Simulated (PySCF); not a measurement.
From one molecule to another.

First species: C₅H₁₂Se.
InChI=1S/C5H12Se/c1-3-5-6-4-2/h3-5H2,1-2H3

Second species: C4H8F3O2P.
Cartesian coordinates in Å at the PBE0-D3(BJ)/def2-SVP level; atoms count from 1:
```xyz
18
C4H8F3O2P angstrom
C      0.468   -1.877    0.210
P      0.569   -0.274   -0.609
O      1.150   -0.267   -1.995
C      1.573    0.861    0.424
O      1.802    1.990   -0.363
C     -1.107    0.477   -0.637
C     -2.001    0.286    0.554
F     -1.370    0.585    1.702
F     -3.086    1.056    0.486
F     -2.418   -0.983    0.658
H     -0.211   -2.534   -0.351
H      1.475   -2.320    0.201
H      0.111   -1.780    1.245
H      2.503    0.329    0.714
H      1.047    1.153    1.346
H      2.008    1.655   -1.253
H     -0.926    1.553   -0.788
H     -1.612    0.093   -1.535
```

Levels: wB97X-D/def2-SVPD for dipole moment, HOMO energy, LUMO energy, HOMO–LUMO gap, static isotropic polarisability and electronic spatial extent ⟨r²⟩ about the centre of nuclear charge; TDDFT wB97X-D/def2-SVPD for lowest singlet excitation; PBE0-D3(BJ)/def2-SVP for rotational constant A and rotational constant C. Geometries: PBE0-D3(BJ)/def2-SVP. Each species is one conformer at its optimised geometry, gas phase, non-relativistic unless stated; the electronic structure was computed with PySCF and density fitting.

The conformers computed, where there is a choice (atom-mapped SMILES and torsion angles):
- `[CH3:1][CH2:2][CH2:3][Se:4][CH2:5][CH3:6]`: C1–C2–C3–Se4 -65°, C2–C3–Se4–C5 -179°, C3–Se4–C5–C6 179°
- `[CH3:1][P@:2](=[O:3])([CH2:4][OH:5])[CH2:6][C:7]([F:8])([F:9])[F:10]`: C1–P2–C4–O5 170°, C1–P2–C6–C7 37°, P2–C6–C7–F8 50°, H–O5–C4–P2 -42°

(1) Which has the higher rotational constant A?

(2) Which of the two has the higher dipole moment, and by how much?

(3) Which of the two has the higher HOMO energy, and by how much?

(4) Which of the two has the higher HOMO–LUMO gap, and by how much?

(5) Which has the higher ⟨r²⟩?

(6) Which of the two has the higher rotational constant C, and by how much?

(7) Which of the two has the higher S1 energy, and by how much?

(8) Which has the higher static isotropic polarisability?

## Answers

(1) The first: 6.875 GHz against 1.737 GHz, a difference of 5.138 GHz.

(2) The second: 2.58 D against 1.62 D, a difference of 0.96 D.

(3) The first: -7.73 eV against -9.85 eV, a difference of 2.12 eV.

(4) The second: 11.81 eV against 9.52 eV, a difference of 2.29 eV.

(5) The second: 1715 bohr² against 1244 bohr², a difference of 471 bohr².

(6) The first: 1.013 GHz against 0.683 GHz, a difference of 0.330 GHz.

(7) The second: 7.32 eV against 4.67 eV, a difference of 2.65 eV.

(8) The first: 92.7 au against 80.7 au, a difference of 12.0 au.

On the first: The polarisability is 13.74 Å³ as a volume (1 au = 0.148185 Å³), or 1.22 au for each of the 76 electrons. The principal polarisabilities are 78.0, 83.9 and 116.4 au; their mean is the isotropic value. The calculation is non-relativistic and has no spin–orbit coupling, an omission that weighs most on selenium.

On the second: The principal polarisabilities are 75.4, 81.5 and 85.2 au; their mean is the isotropic value. The dipole matches unit charges of opposite sign 0.54 Å apart (1 e·Å = 4.8032 D).

Wall time of the runs with 18 atoms in the input: PBE0-D3(BJ)/def2-SVP geometry optimisation (2 runs), 2.8 to 3.4 min each; TDDFT wB97X-D/def2-SVPD (2 runs), 1.8 to 9.4 min each. They ran on one thread of AMD EPYC or Arm Neoverse V1. The times give a sense of scale, and aren't a controlled comparison. The hosts were shared with other jobs, which can slow a run.
